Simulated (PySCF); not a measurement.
# Spectroscopy problems

[PySCF: PBE0/pcSseg-1 with gauge-including orbitals; J couplings at B3LYP/pcJ-1; structure optimised with GFN2-xTB; averaged over atoms made equivalent by symmetry, fast rotation or ring inversion; in vacuum; one conformer; non-relativistic]

References, each an isolated molecule treated in the same way: 1H, 13C vs TMS. Multiplet labels drop J under 1 Hz and among equivalent protons, and merge close values. Unscaled 3J(H,H) run several per cent high. Where no couplings were computed, multiplicities follow the n + 1 count of equivalent neighbours, and m marks all less simple cases (inequivalent or close neighbours, rings, F or P nearby). One-bond C–F couplings are unscaled and too large by tens of Hz. Shifts are as computed. Against solution values, carbons near 30 ppm lie about +3 ppm off and those near 130 ppm about +5 ppm. Of 1211 compounds with measured shifts, 218 miss one by over three times the rms of a fit or turn the order of signals round; such compounds aren't used in these exercises.

Q: C4H8O2. 1H NMR (400 MHz, computed): δ 10.28 (t, 1H), 4.01 (d, 2H), 3.58 (q, 2H), 1.40 (t, 3H). 13C{1H} NMR (computed): δ 214.7, 80.7, 71.6, 18.0. Give a structure.

A: ethoxyacetaldehyde (CCOCC=O). Rings plus π bonds: 1 (no ring in the answer). 4 carbon signals for 4 carbons: no two carbons are equivalent. Carbon types of the structure: 1 × CH, 2 × CH2, 1 × CH3, which accounts for all hydrogens. δC 214.7: aldehyde carbonyl carbon; low-lying n→π* states of the double bond to the heteroatom give a large paramagnetic term (-279 ppm). δC 80.7: sp3 CH2 bonded to O, α to a carbonyl; deshielded by the electronegative neighbour. δC 71.6: sp3 CH2 bonded to O; deshielded by the electronegative neighbour. δH 10.28: hydrogen on an aldehyde carbonyl carbon; the C=O anisotropy and electron withdrawal place aldehyde protons far downfield.

The shifts were computed for this structure.

Q: C5H11N3Si. 1H NMR (400 MHz, computed): δ 8.17 (m, 1H), 7.97 (m, 1H), 0.49 (s, 9H). 13C{1H} NMR (computed): δ 159.1 (CH), 151.9 (CH), 0.1 (CH3). Identify the compound.

A: 1-trimethylsilyl-1,2,4-triazole. The formula gives 3 degrees of unsaturation (1 ring in the answer). 3 carbon signals for 5 carbons: some carbons are equivalent by symmetry or fast rotation. Carbon types of the structure: 2 × CH, 3 × CH3, which accounts for all hydrogens. δC 159.1, 151.9: aromatic CH between two ring heteroatoms. δC 0.1: methyl carbon bonded to Si; an electropositive neighbour leaves it electron-rich and shielded. δH 8.17, 7.97: hydrogen on an aromatic CH between two ring heteroatoms; the ring current deshields protons in the ring plane. δH 0.49: hydrogen on a methyl carbon bonded to Si; an electropositive neighbour shields it, as in TMS itself.

The data come from this structure; uniqueness wasn't tested.

Q: C4H8O2. 1H NMR (400 MHz, computed): δ 3.85 (s, 3H), 2.34 (q, 2H), 1.12 (t, 3H). 13C{1H} NMR (computed): δ 181.2 (C), 53.6 (CH3), 30.3 (CH2), 10.6 (CH3). Give a structure.

A: SMILES CCC(=O)OC. Rings plus π bonds: 1 (no ring in the answer). 4 carbon signals for 4 carbons: no two carbons are equivalent. Carbon types of the structure: 1 × C, 1 × CH2, 2 × CH3, which accounts for all hydrogens. δC 181.2: ester carbonyl carbon; it is a carbonyl in resonance with an O or N lone pair, the region of acids, esters and amides. δC 10.6: methyl carbon; a saturated carbon with 1 carbon neighbour and no heteroatom attached. δH 3.85: hydrogen on a methyl carbon bonded to O; its carbon carries O, which withdraws density. δH 2.34: hydrogen on an sp3 CH2 α to a carbonyl; α to C=O.

The shifts were computed for this structure.

Q: C3H4FN. 1H NMR (400 MHz, computed): δ 6.17 (dt, J = 54.9, 1.3 Hz, 2H), 1.45 (t, J = 1.3 Hz, 2H). 13C{1H} NMR (computed): δ 180.3 (C, d, J = 27.0 Hz), 81.9 (CH2, d, J = 226.5 Hz), 21.0 (CH2, d, J = 3.2 Hz). What is it?

A: SMILES FCC1=NC1. The formula gives 2 degrees of unsaturation (1 ring in the answer). 3 carbon signals for 3 carbons: no two carbons are equivalent. Carbon types of the structure: 1 × C, 2 × CH2, which accounts for all hydrogens. δC 180.3: C=N carbon. δC 81.9: sp3 CH2 bonded to F; pulled downfield by the heteroatom. δH 6.17: hydrogen on an sp3 CH2 bonded to F; its carbon carries F, hence the downfield position. δH 1.45: hydrogen on a three-membered-ring carbon; cyclopropane-type protons are shielded by the ring.

This is the structure that produced the data.

Wall times: PBE0/pcSseg-1 NMR shielding (4 runs, 9 to 20 atoms), 8.8 s to 2.4 min each; B3LYP/pcJ-1 indirect spin-spin coupling (9 atoms), 30 s. They ran on one thread of Intel Xeon at 2.7 GHz (where recorded). This isn't a like-for-like benchmark. Some hosts were shared, so the times are rough.
